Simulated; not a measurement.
Isolated molecules relaxed with PBE0-D4/def2-TZVP; ΔE leaves out vibrations. CBS: MP2 limit from def2 TZ/QZ plus the TZ coupled-cluster correction, frozen cores. Functionals use def2-TZVPP. B3LYP here is the variant with VWN-RPA as its local correlation; programs differ in this. For Ga outer-core shells are correlated without core-valence functions, which leaves a few kJ/mol of doubt a bond. Scalar relativity is left out up to krypton. Each species was taken in one conformer, which may not be the lowest.

`C[NH][Ga]([F])[F]` + `C=N[SiH2]Cl` → `[F][Ga]([F])[Cl]` + `C=N[SiH2]NC`  (redistribution)

`C[NH][Ga]([F])[F]`:

Z-matrix (Å, degrees):
```
C
N 1 1.448
H 1 1.095 2 111.8
H 1 1.095 2 111.8 3 121.5
H 1 1.091 2 110.0 3 -119.3
Ga 2 1.786 1 126.3 3 119.3
H 2 1.006 1 114.8 3 -60.8
F 6 1.740 2 123.1 1 180.0
F 6 1.742 2 121.4 1 -0.0
```

`C=N[SiH2]Cl`:

Z-matrix (Å, degrees):
```
Si
N 1 1.722
Cl 1 2.066 2 113.1
H 1 1.478 2 108.1 3 119.3
H 1 1.478 2 108.1 3 -119.3
C 2 1.257 1 127.9 3 -0.0
H 6 1.099 2 123.8 1 -0.0
H 6 1.096 2 120.1 1 180.0
```

`[F][Ga]([F])[Cl]`:

Cartesian coordinates in Å:
```
F -0.931 -1.427 0.465
Ga -0.006 -0.057 -0.040
F 0.757 -0.164 -1.588
Cl 0.181 1.648 1.164
```

`C=N[SiH2]NC`:

Z-matrix (Å, degrees):
```
Si
N 1 1.752
N 1 1.705 2 113.6
H 1 1.495 2 108.4 3 -120.0
H 1 1.482 2 106.6 3 118.7
C 2 1.257 1 122.5 3 119.3
C 3 1.447 1 123.5 2 -70.0
H 3 1.008 1 118.0 2 83.7
H 6 1.097 2 120.7 1 -179.4
H 6 1.104 2 124.0 1 0.6
H 7 1.094 3 111.0 1 -149.9
H 7 1.093 3 109.4 1 -32.0
H 7 1.097 3 113.5 1 88.0
```

| level | ΔE (eV) |
| --- | --- |
| B3LYP-D4 | -0.12 |
| B3LYP | -0.12 |

(1) What does CCSD(T)/CBS give? (Best estimate.)

Largest T1 diagnostic among the species: 0.014.

## Answers

(1) Computed: -0.06 eV. The listed levels differ from it by -0.06, -0.06 eV.

In def2-TZVPP, CCSD(T) changes the Hartree–Fock value by +0.11 eV (the triples alone add +0.01 eV) and MP2 changes it by +0.14 eV. From PBE to PBE0 (25 % exact exchange), in def2-TZVPP and without D4, ΔE moves by −0.03 eV.

CCSD(T)/CBS has its own doubt, a few kJ/mol and more with outer-core shells, so smaller differences from it don't rank the levels.

Wall times of runs on species here (4 to 13 atoms): PBE0-D4/def2-TZVPP single point (4 runs), 1.7 to 3.5 s each on 2 to 4 threads; B3LYP-D4/def2-TZVPP single point (4 runs), 2.3 to 5.5 s each on 2 to 4 threads; PBE0-D4/def2-TZVP relaxation (4 runs), 11 to 40 s each on 2 to 4 threads; CCSD(T)/def2-TZVPP single point (4 runs), 3.3 s to 3.1 min each on 2 to 4 threads, plus one NVIDIA H100 GPU for one of the runs; PBE0-D4/def2-TZVP vibrational analysis (3 runs), 40 s to 2.1 min each on 2 to 4 threads. They ran on various AMD EPYC and Arm Neoverse processors. The hosts and some GPUs were shared with other jobs. The program was a development build.
